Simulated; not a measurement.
Pt I, configuration [Xe] 4f14 5d9 6s1. Calculated with a radial shooting solver on a logarithmic mesh with Libxc functionals: Dirac Kohn-Sham, HCTH/407, spin-unpolarised, spherical densities, point nucleus; open shells fill j = l - 1/2 first.

Normalised radial functions P(r) = r R(r) (large component), r in bohr:

r           5p1/2    6p1/2
0.001675   0.0151   0.0027
0.002306   0.0216   0.0039
0.003176   0.0313   0.0057
0.004373   0.0460   0.0084
0.006023   0.0679   0.0124
0.008294   0.0999   0.0182
0.01142    0.1441   0.0262
0.01573    0.2001   0.0364
0.02166    0.2594   0.0472
0.02983    0.2985   0.0543
0.04108    0.2743   0.0498
0.05657    0.1374   0.0248
0.07791   -0.1178  -0.0217
0.1082    -0.3774  -0.0687
0.1489    -0.3756  -0.0676
0.2051     0.0292   0.0069
0.2825     0.5366   0.0981
0.389      0.5151   0.0880
0.5357    -0.2056  -0.0497
0.7377    -0.9771  -0.1746
1.016     -1.1251  -0.1317
1.399     -0.7183   0.0736
1.927     -0.2762   0.3052
2.653     -0.0618   0.4495
3.654     -0.0071   0.4783
5.032     -0.0003   0.4243
6.929     0.0000   0.2639
9.543     0.0000   0.1090
13.14     0.0000   0.0327

5p1/2: eigenvalue -67.425 eV, 3 radial nodes at r = 0.0681, 0.202, 0.497 bohr, <r> = 1.03 bohr, 90 % of the charge inside 1.50 bohr. 6p1/2 (empty): eigenvalue -1.336 eV, 4 radial nodes at r = 0.0680, 0.201, 0.486, 1.27 bohr, <r> = 4.50 bohr, 90 % of the charge inside 6.98 bohr.

Run time: the run behind this took 0.24 s of wall time on one thread (processor not recorded).
